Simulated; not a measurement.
Question: Isoelectronic series with 33 electrons, all held in the configuration [Ar] 3d10 4s2 4p3, which need not be the ground one along the series. Method: scalar-relativistic Kohn-Sham, PBE, spin-polarised, spherical densities, finite nucleus; open shells are filled with parallel spins first (spin-orbit coupling, left out, can overturn this in heavy ions); Fermi nuclear charge, rms radius of each element as measured or else 0.836 A^(1/3) + 0.57 fm; computed with a radial shooting solver on a logarithmic mesh with Libxc functionals. Total energies (hartree) and mean radii <r> (bohr):

ion    E (hartree)   4p up  4s down   4s up
Rf71+  -33764.7977  0.2538   0.2385  0.2386
Sg73+  -35395.7429  0.2472   0.2313  0.2314
Hs75+  -37086.7923  0.2409   0.2243  0.2244
Ds77+  -38838.8002  0.2349   0.2176  0.2177
Cn79+  -40658.3828  0.2291   0.2111  0.2112
Fl81+  -42547.5369  0.2236   0.2048  0.2049
Og85+  -46554.2729  0.2132   0.1927  0.1928

Estimate the row of Lv83+.

Answer: E (hartree) -44511.2896; 4p up 0.2183; 4s down 0.1986; 4s up 0.1988.

Timing: 8 timed runs behind this took 0.18 to 0.19 s of wall time each (median 0.18 s), on one thread (processor not recorded).
